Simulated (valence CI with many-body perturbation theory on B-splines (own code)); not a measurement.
# Mt XXXVII: one-electron terms

Level of theory: relativistic CI+MBPT: five valence electrons over a frozen Dirac-Fock core [Xe] 4f14, radial functions for each j: 7 s, 7 p, 8 d, 6 f, 4 g, 1 h, with the one-electron correlation potential Σ1, the two-electron term Σ2, the three-electron term Σ3, Breit, model QED; selected CI, second order for the rest, scaled by the run's own slope (own B-spline code, finite nucleus).

The last digits are not significant, and no measured levels were compared; by estimate large intervals hold to a few tenths of a per cent, small ones and those within an open d or f shell to about a per cent. Excitations out of the core, of the other parity, are not computed and may begin above about 123 eV (a cautious bound); beyond it only levels of the ground parity were kept, without lifetimes.

These are the spectroscopic orbitals of the CI (the correlating ones are not listed), shaped by the core and the other valence electrons. h is the expectation value of the core's Dirac-Fock operator, without the valence repulsion; Σ1 is computed up to l = 3 at one energy for each symmetry, that of its lowest orbital but kept below the first core excitation, so for empty shells it is not the orbital's own correlation shift; Breit and QED include the response of the core.

| Orbital | h (hartree) | Σ1 (cm⁻¹) | Breit (cm⁻¹) | QED (cm⁻¹) | ⟨r⟩ (bohr) |
| --- | --- | --- | --- | --- | --- |
| 6s1/2 | -41.399 | -16003 | 7635 | 5712 | 0.7836 |
| 7s1/2 | -27.503 | -6419 | 4097 | 3088 | 1.181 |
| 8s1/2 | -19.648 | -3401 | 2410 | 1853 | 1.659 |
| 6p1/2 | -39.45 | -15926 | 11407 | 1026 | 0.8028 |
| 7p1/2 | -26.422 | -6698 | 6282 | 573 | 1.208 |
| 8p1/2 | -18.983 | -3607 | 3682 | 350 | 1.697 |
| 6p3/2 | -35.918 | -10586 | 4601 | 1101 | 0.8886 |
| 7p3/2 | -24.483 | -4939 | 2662 | 642 | 1.308 |
| 8p3/2 | -17.797 | -2788 | 1969 | 400 | 1.813 |
| 5d3/2 | -52.855 | -21482 | 9228 | -960 | 0.5438 |
| 6d3/2 | -32.918 | -10253 | 4244 | -324 | 0.9182 |
| 7d3/2 | -22.763 | -5175 | 2393 | -175 | 1.364 |
| 5d5/2 | -51.537 | -19361 | 5562 | -379 | 0.5604 |
| 6d5/2 | -32.282 | -10144 | 2695 | -79.9 | 0.9380 |
| 7d5/2 | -22.402 | -5161 | 1584 | -38.7 | 1.387 |
| 5f5/2 | -44.035 | -37884 | 2273 | -944 | 0.5829 |
| 6f5/2 | -28.68 | -11144 | 1266 | -388 | 0.9906 |
| 5f7/2 | -43.683 | -32175 | 563 | -692 | 0.5898 |
| 6f7/2 | -28.497 | -10566 | 436 | -274 | 0.9981 |
| 5g7/2 | -36.528 |  | -407 | -508 | 0.6045 |
| 5g9/2 | -36.473 |  | -1153 | -441 | 0.6068 |

Among the shells of the start configuration 5d5, Σ1 is largest in size for 5d3/2, where it is 0.19 % of h.

Lowest root of each symmetry, sizes in configuration state functions:

| J | Parity | Roots | Reference | Variational | Second order | Change by selected CI (cm⁻¹) | Change by second order (cm⁻¹) |
| --- | --- | --- | --- | --- | --- | --- | --- |
| 1/2 | even | 6 | 108 | 28015 | 529781 | -7089 | -21 |
| 3/2 | even | 8 | 193 | 28856 | 1076905 | -6587 | -56 |
| 5/2 | even | 11 | 251 | 29766 | 1510261 | -6877 | -79 |
| 7/2 | even | 8 | 268 | 28290 | 1455186 | -6304 | -132 |
| 9/2 | even | 6 | 253 | 28313 | 1492292 | -6564 | -148 |
| 11/2 | even | 4 | 208 | 28342 | 1483033 | -6469 | -86 |
| 13/2 | even | 2 | 156 | 29317 | 1092024 | -6170 | -41 |
| 1/2 | odd | 7 | 48 | 31976 | 584024 | -14889 | -52 |
| 3/2 | odd | 9 | 83 | 31957 | 1100178 | -13146 | -115 |
| 5/2 | odd | 13 | 100 | 31707 | 1593900 | -15191 | -135 |
| 7/2 | odd | 12 | 99 | 31167 | 1701129 | -15221 | -243 |
| 9/2 | odd | 10 | 80 | 31005 | 1792536 | -14641 | -295 |
| 11/2 | odd | 8 | 57 | 30714 | 1661453 | -14021 | -244 |
| 13/2 | odd | 6 | 34 | 30943 | 1381083 | -14282 | -175 |
| 15/2 | odd | 4 | 17 | 30283 | 953116 | -14362 | -163 |
| 17/2 | odd | 1 | 6 | 23439 | 510388 | -13811 | -45 |
| 19/2 | odd | 1 | 2 | 19096 | 466277 | -13702 | -28 |

Timing: the run behind this took 11 min on one thread of Intel Xeon at 2.3 GHz. The host was shared with other jobs.
